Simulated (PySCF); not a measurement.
technetium atom (Tc), sextet (core potentials on Tc). Base run: SVWN5/def2-SVP (PySCF).

PySCF was given this input:
```python
from pyscf import gto, scf, dft

mol = gto.Mole()
mol.atom = '''
    Tc    0.000000    0.000000    0.000000
'''
mol.basis = 'def2-svp'
mol.ecp = {'Tc': 'def2-svp'}
mol.charge = 0
mol.spin = 5
mol.verbose = 4
mol.build()

mf = dft.UKS(mol)
mf.xc = 'lda,vwn'
mf.kernel()
mf.analyze()
```

The base run was repeated with changes; each row names its change, and settings that it needs were set with it.

```tsv
change	ΔE vs base (kcal/mol)	outcome
base	0.000	converged
charge = 0; multiplicity = 10	-	not converged
reference = restricted open-shell	-	not converged
charge = 1; multiplicity = 1	-	not converged
charge = 0; multiplicity = 4	27.22	converged
charge = 2; multiplicity = 6	539.5	converged
charge = 0; multiplicity = 8	-	not converged
charge = -1; multiplicity = 1	-	not converged
charge = 1; multiplicity = 3	217.4	converged
charge = 0; multiplicity = 10; reference = restricted open-shell	-	not converged
```

Open shells are given as the SCF converged; they aren't shown to be the lowest states, and a large step between rows can be another state.

All states are at the same geometry, so the differences are vertical. Another spin state of an ion may lie lower. Anions depend strongly on diffuse functions, and one that lies above the neutral species isn't bound at this level. A row whose <S^2> is well above S(S+1) is a mixture of spin states.
